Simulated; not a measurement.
The input:
Input:
```yaml
crystal:
  periodic: [false, false, false]
  atoms:
    - {symbol: F, position_ang: [0.70100000, 0.00000000, 0.00000000]}
    - {symbol: F, position_ang: [-0.70100000, 0.00000000, 0.00000000]}
basis:
  gaussian:
    orbitals: 6-31G
hamiltonian:
  xc: hf
magnetization: {spin_polarized: true, initial_magnetization: 2}
```

**Question.** What does this run give for the number of basis functions, <S^2>, total energy?

**Answer.** 
The number of basis functions is 18 and the <S^2> is 2.012. The total energy is -198.560626 Ha.
